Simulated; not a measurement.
```yaml
crystal:
  periodic: [false, false, false]
  atoms:
    - {symbol: B, position_ang: [0.123055, 1.274617, 0.894360]}
    - {symbol: C, position_ang: [-0.249400, -1.422877, -0.168831]}
    - {symbol: F, position_ang: [-2.386305, -2.376108, -0.873702]}
    - {symbol: F, position_ang: [1.449188, -3.179739, -0.178332]}
    - {symbol: Br, position_ang: [0.903780, 1.550122, -3.093792]}
    - {symbol: H, position_ang: [-1.769191, 2.412258, 1.321213]}
    - {symbol: H, position_ang: [2.044524, 1.613229, 2.012532]}
basis:
  gaussian: {orbitals: "6-31G*", final_grid: {core_spheres: 8, valence_spheres: 7, degree: 23}, point_charges: [{charge: 2.00, position_ang: [4.100, -0.390, 0.539]}]}
hamiltonian: {xc: {name: wB97X}}
accuracy: high
scf: {lower_state_search: full}
output: {forces: true}
```

```sh
$ dft run in.yaml --threads 4 --pin off --events-out ev --progress --plain --max-ram 10444MiB
```

It prints (some lines left out):

```
Functional definition: wB97X
1711 factors; integrals over basis functions are off by at most 1.0e-7 eV
445 factors; integrals over basis functions are off by at most 1.3e-9 eV
mean field evaluation 1: about -77162.5234 eV, gradient 7.6e1 eV
mean field evaluation 2: about -77162.5340 eV, gradient 7.6e1 eV
mean field evaluation 4: about -76935.1693 eV, gradient 1.7e2 eV
mean field evaluation 8: about -77187.5810 eV, gradient 2.8e1 eV
mean field evaluation 16: about -77189.9157 eV, gradient 1.2e0 eV
mean field evaluation 32: about -77188.3632 eV, gradient 1.4e1 eV
mean field evaluation 96: about -77188.3966 eV, gradient 1.5e1 eV
mean field -77190.06867985 eV, -2836.6827026769 hartree, gradient 1.7e-8 eV, S^2 0.000000; 6 other end points of the search recorded, 0 dependent functions left out
reference -77190.06867749 eV, -2836.6827025900 hartree; 33, 33 occupied and 66, 66 virtual orbitals, 1711 factors
Total energy: -77190.06867749 eV, -2836.6827025900 hartree
Atom 0 at     0.123055     1.274617     0.894360 Å, force    -0.074142     1.903322     0.884476 eV/Å
Atom 1 at    -0.249400    -1.422877    -0.168831 Å, force    -1.125936    -3.816125    -1.072488 eV/Å
Atom 2 at    -2.386305    -2.376108    -0.873702 Å, force     3.472926     1.505217     1.079449 eV/Å
Atom 3 at     1.449188    -3.179739    -0.178332 Å, force    -2.136775     3.116841     0.088887 eV/Å
Atom 4 at     0.903780     1.550122    -3.093792 Å, force    -0.072486    -0.317594     1.147943 eV/Å
Atom 5 at    -1.769191     2.412258     1.321213 Å, force     2.203970    -1.444896    -0.511200 eV/Å
Atom 6 at     2.044524     1.613229     2.012532 Å, force    -1.985911    -0.808446    -1.565100 eV/Å
Dipole moment:    -1.349193     1.176196     0.569356 e Å
```

(1) Something in this input is off. What?

Answers

(1) The coordinates are in bohr but typed as ångström. The calculation finished and met its thresholds. The result belongs to that input, not to the molecule as meant.
